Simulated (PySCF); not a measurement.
## Relativistic effects on the NMR shieldings of In(H2S)Me3 (SMILES [CH3][In]([CH3])([CH3])<-[SH2])

Bonds: In1-S2, In1-C5, In1-C9, In1-C13. S2 carries H3, H4; C5 carries H6, H7, H8; C9 carries H10, H11, H12; C13 carries H14, H15, H16.

[PySCF 2.14.0: GIAO shieldings; PBE0/pcSseg-1 (x2c-TZVPall-2c with s functions decontracted on In, pcSseg-1 with s functions decontracted on S), no solvent, Gaussian nuclear model, structure from PBE0-D3(BJ)/def2-SVP]

Equivalent atoms are averaged.

Isotropic shieldings, scalar-relativistic X2C:
```tsv
atoms	σ (ppm)
In1	2506
S2	678.9
C5/C9/C13	192.3
H3/H4	29.65
H6/H7/H8/H10/H11/H12/H14/H15/H16	31.46
```

Q: Give the shieldings of the two-component calculation and the changes.

A: 
```tsv
atoms	place against the nearest atom past Zn	spin change	σ, full (ppm)
In1	itself	+795	3301
S2	bonded	+29.1	708.0
C5/C9/C13	bonded	-4.2	188.1
H3/H4	2 bonds away	+0.45	30.10
H6/H7/H8/H10/H11/H12/H14/H15/H16	2 bonds away	-0.07	31.40
```

Spin change: spin–orbit X2C less spin-free X2C; at a heavy nucleus it also holds the spin-dependent field terms, which shield all compounds of the element alike (a few ppm at F already). Among H and C the largest spin change is at C5/C9/C13 (bonded): deshielded by 4.2 ppm, so its chemical shift rises against a spin-free estimate.

Q: How much does spin–orbit coupling lower the total energy, and what happens to the HOMO–LUMO gap?

A: With screened-nuclear spin–orbit coupling the energy falls by 19.7 eV, nearly all of it in the cores of the heavy atoms; the gap goes from 6.66 to 6.61 eV.

Cost: of two timed runs behind this (inputs of 16 atoms), the shorter took 65 s of wall time and the longer 2.9 min, on one thread of Intel Xeon Platinum 8488C. The hosts were shared with other jobs, which can slow a run.
